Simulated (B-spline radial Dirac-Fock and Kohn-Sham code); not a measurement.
## How the binding energies of Ds¹⁰⁰⁺ add up

System: the Ds¹⁰⁰⁺ ion, 1s2 2s2 2p6 (predicted ground configuration); nuclear rms radius 6.0522 fm (A = 282).

These are calculated numbers from an atomic code on a B-spline grid; the model is Dirac-Fock energy differences between relaxed states, corrected for Breit and QED terms. Correlation and solid-state effects are left out. Energies are counted from the vacuum level.

All terms are in eV, carry their sign (relaxation lowers the binding energy) and add up to the binding energy; ⟨r⟩ is the mean radius of the orbital in the initial state.

```
subshell  −ε (Koopmans)  relaxation    Gaunt  retardation  self-energy  vacuum polarisation  binding energy  ⟨r⟩ (bohr)
      1s       195357.8      -36.58  -946.78        80.10      -752.36               253.99        193956.2       0.010
      2s        48458.7       -4.22  -122.83         8.96      -147.00                49.68         48243.3       0.041
   2p1/2        47594.0       -7.79  -211.07        11.86       -33.07                12.28               ?       0.032
   2p3/2        37509.3       -3.12  -107.72        30.10       -15.87                -0.62         37412.1       0.045
```

Problem. Which binding energy belongs in the row of 2p1/2?

Solution. 47366.2 eV, the sum of the terms in that row (to rounding).

For the deepest level, K (1s), the Breit terms make up -0.447 % of the binding energy, QED -0.257 % and orbital relaxation -0.019 %.

Going to the tabulated ground configuration of the next ion removes an electron from L3 (2p3/2), computed at 37412.1 eV. NIST lists 37400 ± 500 eV as the ionisation energy of this species (theoretical), -12.06 eV from the computed value, within the stated uncertainty.
